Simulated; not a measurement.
Neutral caesium, configuration [Xe] 6s1 (the NIST ground configuration). Calculated with a radial shooting solver on a logarithmic mesh with Libxc functionals: Dirac Kohn-Sham, BLYP, spin-unpolarised, spherical densities, point nucleus.

Normalised radial functions P(r) = r R(r) (large component), r in bohr:

| r | 5s1/2 | 5p1/2 | 5p3/2 |
|---|---|---|---|
| 0.003201 | 0.0716 | 0.0063 | 0.0031 |
| 0.003757 | 0.0801 | 0.0079 | 0.0042 |
| 0.004409 | 0.0890 | 0.0099 | 0.0056 |
| 0.005173 | 0.0981 | 0.0126 | 0.0075 |
| 0.006023 | 0.1067 | 0.0157 | 0.0099 |
| 0.007068 | 0.1153 | 0.0199 | 0.0132 |
| 0.008294 | 0.1228 | 0.0252 | 0.0174 |
| 0.009656 | 0.1282 | 0.0314 | 0.0226 |
| 0.01133 | 0.1312 | 0.0395 | 0.0294 |
| 0.0133 | 0.1304 | 0.0495 | 0.0381 |
| 0.01548 | 0.1248 | 0.0609 | 0.0482 |
| 0.01817 | 0.1126 | 0.0751 | 0.0612 |
| 0.02132 | 0.0928 | 0.0914 | 0.0764 |
| 0.02482 | 0.0658 | 0.1087 | 0.0930 |
| 0.02912 | 0.0287 | 0.1281 | 0.1122 |
| 0.03418 | -0.0167 | 0.1473 | 0.1320 |
| 0.03979 | -0.0654 | 0.1636 | 0.1499 |
| 0.04669 | -0.1184 | 0.1757 | 0.1651 |
| 0.05479 | -0.1666 | 0.1791 | 0.1731 |
| 0.06379 | -0.2001 | 0.1703 | 0.1700 |
| 0.07485 | -0.2127 | 0.1444 | 0.1515 |
| 0.08784 | -0.1930 | 0.0983 | 0.1135 |
| 0.1023 | -0.1389 | 0.0358 | 0.0583 |
| 0.12 | -0.0460 | -0.0456 | -0.0175 |
| 0.1408 | 0.0725 | -0.1332 | -0.1030 |
| 0.1653 | 0.1937 | -0.2107 | -0.1838 |
| 0.1924 | 0.2818 | -0.2565 | -0.2385 |
| 0.2258 | 0.3133 | -0.2561 | -0.2530 |
| 0.2649 | 0.2574 | -0.1932 | -0.2082 |
| 0.3084 | 0.1207 | -0.0764 | -0.1081 |
| 0.362 | -0.0846 | 0.0868 | 0.0433 |
| 0.4248 | -0.2964 | 0.2529 | 0.2081 |
| 0.4945 | -0.4376 | 0.3682 | 0.3343 |
| 0.5803 | -0.4619 | 0.4012 | 0.3903 |
| 0.681 | -0.3298 | 0.3185 | 0.3375 |
| 0.7928 | -0.0787 | 0.1387 | 0.1854 |
| 0.9303 | 0.2543 | -0.1201 | -0.0524 |
| 1.092 | 0.5722 | -0.3936 | -0.3187 |
| 1.271 | 0.7900 | -0.6137 | -0.5459 |
| 1.492 | 0.8889 | -0.7618 | -0.7135 |
| 1.75 | 0.8519 | -0.8050 | -0.7829 |
| 2.038 | 0.7210 | -0.7547 | -0.7572 |
| 2.391 | 0.5343 | -0.6328 | -0.6556 |
| 2.806 | 0.3492 | -0.4781 | -0.5120 |
| 3.267 | 0.2068 | -0.3329 | -0.3688 |
| 3.834 | 0.1041 | -0.2049 | -0.2362 |
| 4.499 | 0.0449 | -0.1122 | -0.1352 |
| 5.279 | 0.0163 | -0.0540 | -0.0685 |
| 6.146 | 0.0052 | -0.0235 | -0.0316 |
| 7.212 | 0.0012 | -0.0083 | -0.0119 |
| 8.464 | 0.0002 | -0.0024 | -0.0037 |
| 9.853 | 0.0000 | -0.0006 | -0.0010 |
| 11.56 | 0.0000 | -0.0001 | -0.0002 |
| 13.57 | 0.0000 | 0.0000 | 0.0000 |
| 15.8 | 0.0000 | 0.0000 | 0.0000 |
| 18.54 | 0.0000 | 0.0000 | 0.0000 |

5s1/2: eigenvalue -26.468 eV, 4 radial nodes at r = 0.0323, 0.128, 0.340, 0.825 bohr, <r> = 1.74 bohr, 90 % of the charge inside 2.52 bohr. 5p1/2: eigenvalue -14.385 eV, 3 radial nodes at r = 0.110, 0.333, 0.867 bohr, <r> = 2.03 bohr, 90 % of the charge inside 3.00 bohr. 5p3/2: eigenvalue -12.745 eV, 3 radial nodes at r = 0.116, 0.347, 0.901 bohr, <r> = 2.13 bohr, 90 % of the charge inside 3.16 bohr.

Time and hardware: the calculation behind this took 0.13 s on one thread (processor not recorded).
